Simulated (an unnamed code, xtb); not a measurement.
One start relaxed at several levels (xtb for GFN2-xTB, else the unnamed code in def2-TZVP; the unnamed code runs restricted): C4H7Cl (intended: SMILES CC/C=C\Cl), torsions set: C1-C2-C3-C4 = 120 deg, H6-C1-C2-C3 = -60 deg.

```xyz
12

C      1.1797    -0.6283     0.9340
C      0.3035    -0.5976    -0.3152
C     -0.9826     0.1446    -0.0633
C     -1.3520     1.2407    -0.7426
Cl    -0.3662     1.9650    -2.0104
H      1.4390     0.4007     1.2594
H      2.1147    -1.1938     0.7334
H      0.6315    -1.1305     1.7587
H      0.8619    -0.0765    -1.1223
H      0.0956    -1.6315    -0.6654
H     -1.6330    -0.2158     0.7285
H     -2.2921     1.7230    -0.4947
```
Charge 0, spin multiplicity 1.

Bonds are judged by distance (1.2 times the sum of covalent radii, 1.32 for bridging hydrogen, 1.5 where pieces are held stiffly; atoms across a flat four-ring of two O, N, S or halogen bridges, and doubly bridged s-block atoms, are not joined).

| level | first stationary point | lowering from it (kcal/mol) | final structure | point group | C–C bonds (Å) | C–Cl bonds (Å) | C–H bonds (Å) | lowest mode (cm⁻¹) | rough cost (core-s, shared machine) |
|---|---|---|---|---|---|---|---|---|---|
| GFN2-xTB | minimum | 0.0 | same bonds | C1 | 1.322 to 1.528 | 1.725 | 1.078 to 1.094 | 36 | - |
| PBE0-D3(BJ) | minimum | 0.0 | same bonds | C1 | 1.324 to 1.525 | 1.726 | 1.082 to 1.096 | 42 | 700 |
